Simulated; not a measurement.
Harmonic frequencies (cm⁻¹) at PBE0-D4/def2-TZVP from the program: 73, 145, 200, 283, 324, 440, 615, 753, 803, 867, 900, 926, 941, 1106, 1145, 1166, 1418, 1458, 1485, 1519, 2204, 2259, 3009, 3067, 3107, 3624, 3926.

Each molecule was computed in one conformer, which needn't be the lowest.

Question: Which molecule is it?
A. `N[SiH2][S][GeH3]`
B. `C[SiH](N)O`
C. `NCO[SiH3]`
D. `CN[SiH2]O`

Answer: D.

Wall times of runs on species here: PBE0-D4/def2-TZVP vibrational analysis (4 runs), 2.4 to 6.4 min each. They ran on 2 to 4 threads of Arm Neoverse V2 (where recorded). Some shared hosts; development build.
